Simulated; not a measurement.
Results of a calculation; reference values are marked as such.
Cm4+, 92 electrons, occupied as [Rn] 5f6. Level of theory: non-relativistic Kohn-Sham, PBE, spin-polarised, spherical densities, point nucleus; open shells are filled with parallel spins first (spin-orbit coupling, left out, can overturn this in heavy ions); relativity is left out, which matters for an element this heavy (a radial shooting solver on a logarithmic mesh with Libxc functionals).

Normalised radial functions P(r) = r R(r), r in bohr:

```
   r/bohr * 6p down, o 5f down (the largest magnitude, 1.04, reaches the edge; | marks zero, & curves that meet)
 0.001455                             &
 0.001956                             &
 0.002609                             &
 0.003508                             &
 0.004717                             &
 0.006291                             o*
 0.008458                             o*
  0.01137                             o *
  0.01517                             o  *
  0.02039                             o   *
  0.02742                             o   *
  0.03657                             o   *
  0.04916                             |o *
  0.06557                            *| o
  0.08816                        *    |   o
   0.1185                       *     |       o
   0.1581                           * |           o
   0.2125                             |     *       o
   0.2858                             |       *  o
   0.3811                             |&
   0.5124                o *          |
   0.6889     o             *         |
   0.9189  o                          |   *
    1.235       o                     |                   *
    1.648               o             |                       *
    2.215                      o      |               *
    2.978                           o |     *
    3.972                             o *
    5.341                             &
```

6p down: eigenvalue -59.080 eV, 4 radial nodes at r = 0.0627, 0.172, 0.388, 0.860 bohr, <r> = 1.70 bohr, 90 % of the charge inside 2.41 bohr. 5f down (empty): eigenvalue -51.893 eV, 1 radial node at r = 0.392 bohr, <r> = 1.08 bohr, 90 % of the charge inside 1.68 bohr.

The calculation behind this took 0.28 s (wall time) on one thread (processor not recorded).
